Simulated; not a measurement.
Rn57+, configuration [Ar] 3d10 4s1. Method: Dirac Kohn-Sham, BLYP, spin-unpolarised, spherical densities, finite nucleus; Fermi nuclear charge, rms radius 5.6915 fm; computed with a radial shooting solver on a logarithmic mesh with Libxc functionals.

Spin-orbit splittings of the eigenvalues, e(l+1/2) - e(l-1/2), with zeta = 2 splitting/(2l+1) and mean radii in bohr:

| shell | occ. | splitting (eV) | zeta (eV) | <r> j=l-1/2 | <r> j=l+1/2 |
|---|---|---|---|---|---|
| 2p | 6 | 2767 | 1844 | 0.05089 | 0.06025 |
| 3p | 6 | 655.8 | 437.2 | 0.1499 | 0.1656 |
| 3d | 10 | 140.0 | 56.01 | 0.1428 | 0.1475 |

Timing: the run behind this took 0.07 s of wall time on one thread (processor not recorded).
